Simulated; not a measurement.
The numbers below are computed, except where a source is named.
Species: Mt. Configuration: [Hg] 5f14 6p5.5 6d7 7s2 7d0.5 (fractional occupations, a model configuration). Code: a radial shooting solver on a logarithmic mesh with Libxc functionals. Model: Dirac Kohn-Sham, AM05, spin-unpolarised, spherical densities, finite nucleus; open shells fill j = l - 1/2 first; Fermi nuclear charge, rms radius 6.02 fm (estimated from 0.836 A^(1/3) + 0.57 fm).

X-ray form factor f0, the Fourier transform of the density (f0(0) = 109):

sin(theta)/lambda (1/angstrom)  f0 (electrons)
0.05                                   107.111
0.1                                    103.521
0.15                                    98.637
0.2                                     93.370
0.25                                    88.215
0.3                                     83.352
0.4                                     74.599
0.5                                     67.046
0.6                                     60.591
0.8                                     50.501
1                                       43.249
1.25                                    36.696
1.5                                     31.690
2                                       23.862

Timing: the calculation behind this took 2.7 s on one thread of Intel Xeon Platinum 8259CL. The host was shared with other jobs.
